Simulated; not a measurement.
Reactions of `CN[SiH](F)OC`.

Gas-phase electronic energies from the program, PBE0-D4/def2-TZVP geometries. CCSD(T)/CBS is the MP2 limit (def2-TZVPP, def2-QZVPP) plus CCSD(T) − MP2 in def2-TZVPP, frozen cores. This one scheme is used for every species. DFT in def2-TZVPP. For Br, Ge, Se outer-core shells are correlated without core-valence functions, which leaves a few kJ/mol of doubt a bond. Scalar relativity is left out up to krypton. Each species was taken in one conformer, which may not be the lowest.

```tsv
reaction	CCSD(T)/CBS(def2) (eV)
`CN[SiH](F)OC` + `[CH3][Ge]([Cl])([Cl])[Cl]` → `CN[Si](F)(Cl)OC` + `[CH3][GeH]([Cl])[Cl]`	-0.34
`CN[SiH](F)OC` + `OC1=CC1` → `COC1=CC1` + `CO[SiH](N)F`	?
`CN[SiH](F)OC` + NH₃ → `CN[SiH](N)F` + CH₃OH	0.47
`CN[SiH](F)OC` + HCl → `CN[SiH](Cl)OC` + H–F	0.47
`CN[SiH](F)OC` + HBr → `CN[SiH](F)Br` + CH₃OH	?
`CN[SiH](F)OC` + H₂ → `CN[SiH2]OC` + H–F	1.48
`CN[SiH](F)OC` + `NB(O)Cl` → `CN[SiH](Cl)OC` + `NB(O)F`	0.06
`CN[SiH](F)OC` + `C[SeH]` → `CO[SiH](F)[Se]C` + CH₃NH₂	0.12
`CN[SiH](F)OC` + `FB(F)B(F)F` → `CN[Si](F)(F)OC` + `FBB(F)F`	?
`CN[SiH](F)OC` → `CN[SiH2]F` + `C=O`	2.31
```

Task: Fill in the missing values. (Estimate.)

Result: Computed: `CN[SiH](F)OC` + `OC1=CC1` → `COC1=CC1` + `CO[SiH](N)F`: -0.01 eV; `CN[SiH](F)OC` + HBr → `CN[SiH](F)Br` + CH₃OH: +0.13 eV; `CN[SiH](F)OC` + `FB(F)B(F)F` → `CN[Si](F)(F)OC` + `FBB(F)F`: +0.03 eV.

Largest T1 diagnostic: 0.015, for `C=O`.

Wall-clock times of runs on species here (2 to 14 atoms): PBE0-D4/def2-TZVPP single point (27 runs), 0.05 to 6 s each on 2 to 4 threads, plus one NVIDIA H100 GPU for 6 of the runs; PBE0-D4/def2-TZVP vibrational analysis (19 runs), 0.15 s to 3.2 min each on 2 to 4 threads. They ran on various AMD EPYC, Arm Neoverse and Intel Xeon processors (where recorded). Some hosts and some GPUs were shared, and the program was a development build.
